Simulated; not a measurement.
Ge2+, configuration [Ar] 3d10 4s2.

Calculated with a radial shooting solver on a logarithmic mesh with Libxc functionals: scalar-relativistic Kohn-Sham, LB94 model potential, spin-unpolarised, spherical densities, finite nucleus; Fermi nuclear charge, rms radius 4.0742 fm.

Energy parts (eV):
kinetic: 58394.092
electron-nucleus: -137375.358
Hartree: 24050.332
(The LB94 potential has no energy functional, so no total or exchange-correlation energy is given.)

Orbitals (lengths in bohr, moments of r in powers of bohr; r(max) is where P^2 peaks):
orbital  occ.  eigenvalue (eV)   r(max)
1s          2        -11071.19  0.03072
2s          2        -1418.302   0.1759
2p          6        -1246.183   0.1409
3s          2        -197.4922   0.5431
3p          6        -145.0296   0.5437
3d         10         -59.0493   0.5006
4s          2         -36.2432    1.622
4p          0         -26.1856    1.904
5s          0         -14.4967    4.040
4d          0         -14.1323    2.946
4f          0          -7.7660    4.848

The highest occupied level is 4s at -36.243 eV. The density falls to 0.001 e/bohr^3 at r = 3.33 bohr.

The calculation behind this took 2.2 s of wall time on one thread (processor not recorded).
